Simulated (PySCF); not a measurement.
Constitutional and geometric isomers with formula C3H5N. Isolated molecules, 0 K electronic values unless said otherwise. One relaxed conformer stands for each flexible species; it need not be the lowest. Strings in code marks are SMILES.

Computed with B3LYP-D3(BJ)/def2-TZVP (PySCF 2.14.0). All candidates: neutral, multiplicity 1. B3LYP has the VWN-RPA correlation part, as in Gaussian. Excitations are Tamm–Dancoff values on a coarser integration grid. The basis has no diffuse functions, so Rydberg states are missing or too high.

- HOMO–LUMO gap = 7.37 eV
- HOMO = -7.01 eV
- T1 excitation (TDA) = 5.36 eV

**Question.** Which member has these values?
A. `N=C1CC1`
B. `CCC#N`
C. `C#CCN`
D. `C1=NCC1`

**Answer.** C, `C#CCN`. The others give `CCC#N`: 9.26 eV, -9.09 eV, 6.44 eV; `N=C1CC1`: 6.34 eV, -6.88 eV, 4.12 eV; `C1=NCC1`: 6.82 eV, -7.21 eV, 4.36 eV
